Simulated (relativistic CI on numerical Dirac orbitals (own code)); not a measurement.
# Radial parameters of Ts XXX

Computed by Dirac-Coulomb-Breit CI, orbitals from a KLI potential per configuration, QED by a radiative potential, unscaled Slater integrals (own radial code, finite nucleus).

Slater integrals F^k, G^k are unscaled and averaged over j, outside the closed core [Kr] 4d10 4f14 5p6 5d10; ζ comes from projecting the Hamiltonian with its Breit term on Σ l·s of the shell.

- 5s²5f⁸6s²: F^2(5f,5f) = 181450, F^4(5f,5f) = 123530, F^6(5f,5f) = 93070, ζ(5f) = 24156 cm⁻¹; <r>(5f) = 0.5631, <r^2>(5f) = 0.3605 (bohr units).
- 5s²5f¹⁰: F^2(5f,5f) = 180500, F^4(5f,5f) = 122860, F^6(5f,5f) = 92546, ζ(5f) = 23677 cm⁻¹; <r>(5f) = 0.5665, <r^2>(5f) = 0.3647 (bohr units).
- 5s²5f⁹6s: F^2(5f,5f) = 180960, F^4(5f,5f) = 123190, F^6(5f,5f) = 92799, ζ(5f) = 23916, G^3(5f,6s) = 68323 cm⁻¹; <r>(5f) = 0.5648, <r^2>(5f) = 0.3627, <r>(6s) = 0.74, <r^2>(6s) = 0.6074 (bohr units).

Averages of the first 7 configurations, taken without configuration mixing, which lowers the lowest level and can move excited configurations by several eV; other configurations of the list can lie among them:

| Configuration | Parity | States | Average energy above the lowest level (eV) |
| --- | --- | --- | --- |
| 5s²5f⁸6s² | even | 3003 | 33.2 |
| 5s²5f¹⁰ | even | 1001 | 66.4 |
| 5s²5f⁹6s | odd | 4004 | 48.3 |
| 5s²5f⁷6s²7s | odd | 6864 | 351.3 |
| 5s5f⁹6s² | odd | 4004 | 934.4 |
| 5s5f¹⁰6s | even | 4004 | 946.8 |
| 5f¹⁰6s² | even | 1001 | 1840.5 |

Run time: the calculation behind this took 1.7 s on one thread (processor not recorded).
